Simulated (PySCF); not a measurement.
Cards and structures have been mixed up. Pair them.

Structures:
1. `C(F)OBN`
2. `[P@@H+](C)([BH3-])C1=CCCC1`
3. `C1=C(C[C@@H]1C)S[SiH3]`
4. `O=C([O-])C#CC(F)(F)F`

Card P (geometry PBE0-D3(BJ)/def2-SVP):
- Rotational constants A, B, C: 4.138, 0.922, 0.800 GHz
- Static isotropic polarisability (CAM-B3LYP/def2-SVPD): 108.1 au
- Isotropic shieldings of nuclei other than C and H, by class (GIAO PBE0/pcSseg-1): 408 (1 Si), 604 (1 S) ppm
- HOMO energy (CAM-B3LYP/def2-SVPD): -7.63 eV
- Point group: C1

Card Q (geometry PBE0-D3(BJ)/def2-SVP):
* Rotational constants A, B, C: 3.111, 1.071, 0.872 GHz
* Static isotropic polarisability (CAM-B3LYP/def2-SVPD): 112.9 au
* Vertical ionisation energy (ΔSCF CAM-B3LYP/def2-SVPD): 9.41 eV
* Strongest line among the 10 lowest singlet transitions (TDDFT CAM-B3LYP/def2-SVPD): S1 at 6.46 eV (192 nm, f = 0.276)
* Lowest singlet excitation (TDDFT CAM-B3LYP/def2-SVPD): 6.46 eV (192 nm, f = 0.276)

Card R (geometry PBE0-D3(BJ)/def2-SVP):
- Rotational constants A, B, C: 3.917, 0.692, 0.656 GHz
- Static isotropic polarisability (CAM-B3LYP/def2-SVPD): 65.4 au
- Isotropic shieldings of nuclei other than C and H, by class (GIAO PBE0/pcSseg-1): -39 (2 O), 237 (3 F) ppm
- Lowest singlet excitation (TDDFT CAM-B3LYP/def2-SVPD): 4.62 eV (268 nm, f = 0.000)
- Vertical electron detachment energy (ΔSCF CAM-B3LYP/def2-SVPD): 5.14 eV
- Largest of the computed one-bond spin–spin couplings (means over like bonds) (B3LYP/pcJ-1): 19F–13C -314.5 (×3), 13C–13C +177.5, 13C–13C +145.1, 13C–13C +72.6, 17O–13C +26.5 (×2) Hz
- HOMO energy (CAM-B3LYP/def2-SVPD): -4.18 eV

Card S (geometry PBE0-D3(BJ)/def2-SVP):
* Rotational constants A, B, C: 8.822, 4.264, 3.109 GHz
* Point group: C1
* Dipole moment (PBE0-D3(BJ)/def2-SVP): 1.92 D

Species are written as SMILES; each is one conformer at its optimised geometry, gas phase, non-relativistic unless stated; the electronic structure was computed with PySCF and density fitting. NMR classes are plain means over equivalent atoms (diastereotopic ones count apart unless rotation or inversion swaps them), as if these changed places fast.

**Question.** Which card belongs to which structure?

**Answer.** P = 3, Q = 2, R = 4, S = 1. What ties each card to its structure:
- 1 (card S), CH5BFNO, monoisotopic mass 77.0 u, 5 heavy atoms: an asymmetric top with C = 3.109 GHz, the highest such constant on the cards; dipole 1.92 D.
- 2 (card Q), C6H14BP, monoisotopic mass 128.1 u, 8 heavy atoms: an asymmetric top with C = 0.872 GHz; polarisability 112.9 au for 70 electrons, the largest shown.
- 3 (card P), C5H10SSi, monoisotopic mass 130.0 u, 7 heavy atoms: an asymmetric top with C = 0.800 GHz; polarisability 108.1 au for 70 electrons.
- 4 (card R), [C4F3O2]-, monoisotopic mass 137.0 u, 9 heavy atoms: a HOMO at -4.18 eV for the only species of charge -1; an asymmetric top with C = 0.656 GHz, the lowest such constant on the cards; polarisability 65.4 au for 68 electrons, the smallest shown.

Wall time of the runs: PBE0/pcSseg-1 NMR shielding (2 runs, 9 to 17 atoms), 14 to 29 s each; B3LYP/pcJ-1 indirect spin-spin coupling (9 atoms), 75 s; PBE0-D3(BJ)/def2-SVP geometry optimisation (4 runs, 9 to 22 atoms), 18 s to 2.2 min each; TDDFT CAM-B3LYP/def2-SVPD (3 runs, 9 to 22 atoms), 1.9 to 7.6 min each. They ran on one thread of Arm Neoverse V1 or Arm Neoverse V2 (where recorded). Each time covers all that its run computed. Some hosts were shared, so the times are rough.
